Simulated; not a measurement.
All-electron atom: neutral curium in [Rn] 5f7 6d1 7s2. Method: scalar-relativistic Kohn-Sham, PBE, spin-polarised, spherical densities, finite nucleus; open shells are filled with parallel spins first (spin-orbit coupling, left out, can overturn this in heavy ions); Fermi nuclear charge, rms radius 5.8153 fm; computed with a radial shooting solver on a logarithmic mesh with Libxc functionals.

Radial electron density D(r) = 4 pi r^2 rho(r):

| r (bohr) | D(r) (e/bohr) | spin D(r) |
|---|---|---|
| 0.001903 | 58.29 | 0.0000152 |
| 0.002621 | 79.99 | 0.0000166 |
| 0.003638 | 104.7 | 0.0000103 |
| 0.005011 | 126.5 | -0.0000156 |
| 0.0069 | 139.4 | -0.0000859 |
| 0.009502 | 138.2 | -0.000243 |
| 0.01319 | 126.7 | -0.000549 |
| 0.01817 | 124.7 | -0.00101 |
| 0.02502 | 150.2 | -0.00146 |
| 0.03445 | 185.8 | -0.00116 |
| 0.04782 | 182.4 | 0.00397 |
| 0.06586 | 152.7 | 0.0363 |
| 0.0907 | 170.0 | 0.187 |
| 0.1249 | 179.6 | 0.655 |
| 0.1734 | 123.6 | 1.46 |
| 0.2388 | 129.2 | 1.67 |
| 0.3288 | 118.4 | 0.490 |
| 0.4528 | 57.57 | 0.254 |
| 0.6286 | 44.74 | 3.68 |
| 0.8657 | 30.91 | 6.72 |
| 1.192 | 16.86 | 5.64 |
| 1.642 | 9.285 | 2.84 |
| 2.279 | 3.507 | 1.06 |
| 3.139 | 1.369 | 0.408 |
| 4.322 | 0.6419 | 0.126 |
| 5.952 | 0.1848 | 0.0188 |
| 8.263 | 0.02251 | 0.000930 |
| 11.38 | 0.001012 | 0.0000667 |

D(r) has 4 maxima, at r = 0.00784, 0.0398, 0.112, 0.274 bohr, and minima at 0.0161, 0.0702, 0.195 bohr, inside which lie 1.82, 10.78, 30.15 electrons.

The run behind this took 0.45 s of wall time on one thread (processor not recorded).
